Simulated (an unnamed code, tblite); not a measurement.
Cost and result up the ladder for 1-butyl-3-methylimidazolium iodide, `CCCCn1cc[n+](C)c1.[I-]` (26 atoms). Charge 0, multiplicity 1. Geometry: PBE-D4/def2-SVP.

```
atom    x (Å)    y (Å)    z (Å)
  C1   1.6498   3.1650   0.9113
  C2   0.5208   2.1373   0.9934
  C3   0.9840   0.7777   1.5256
  C4  -0.1131  -0.2772   1.6363
  N5  -0.7511  -0.5898   0.3572
  C6  -2.0648  -1.0100   0.1959
  C7  -2.1854  -1.5090  -1.0751
  N8  -0.9438  -1.3892  -1.6857
  C9  -0.5309  -2.0164  -2.9274
 C10  -0.0506  -0.9425  -0.7576
 H11   2.1032   3.3485   1.9076
 H12   1.2897   4.1391   0.5238
 H13   2.4629   2.8176   0.2403
 H14  -0.2956   2.5236   1.6439
 H15   0.0615   2.0050  -0.0111
 H16   1.8167   0.3737   0.9082
 H17   1.4190   0.8972   2.5412
 H18   0.3179  -1.2367   2.0083
 H19  -0.9175   0.0549   2.3231
 H20  -2.8049  -0.9076   0.9942
 H21  -3.0511  -1.9221  -1.6002
 H22   0.0957  -1.3223  -3.5203
 H23  -1.4253  -2.2873  -3.5165
 H24   0.0659  -2.9235  -2.6755
 H25   0.9539  -0.5891  -0.9983
 I26   1.3931  -3.3168   0.0575
```

The unnamed code on 4 threads of Arm Neoverse V2 on a shared host; xTB runs through tblite. Times are rough, summed over both states, and most runs start from the orbitals of an earlier one. r2SCAN0-D4/def2-TZVP serves as the yardstick here, not as an exact answer. The other state is a doublet.

In the def2 sets I takes a core potential; there is no spin–orbit coupling. The xTB rows come from tblite.

Raw xTB energies of ions are shifted by several eV.

```
                          level  functions  wall time  vertical IE (eV)  difference from r2SCAN0-D4/def2-TZVP (eV)
                       GFN2-xTB         64          -             11.81                                       4.73
                       GFN1-xTB         79          -             11.81                                       4.72
               PBE-D4/def2-TZVP        450       35 s              7.05                                      -0.04
PBE0-D4/def2-TZVP (with forces)        450    2.1 min              7.08                                       0.00
           r2SCAN0-D4/def2-TZVP        450    2.5 min              7.08                                       0.00
```

Wall time of the runs with 26 atoms in the input: PBE-D4/def2-TZVP single point in the unnamed code (2 runs), 10 to 25 s each on 4 threads; PBE0-D4/def2-TZVP single point in the unnamed code (2 runs), 34 to 93 s each on 4 threads; r2SCAN0-D4/def2-TZVP single point in the unnamed code (2 runs), 29 s to 2 min each on 4 threads. They ran on Arm Neoverse V2. Each time covers all that its run computed. The machines were shared with other jobs. The unnamed code was a development build.
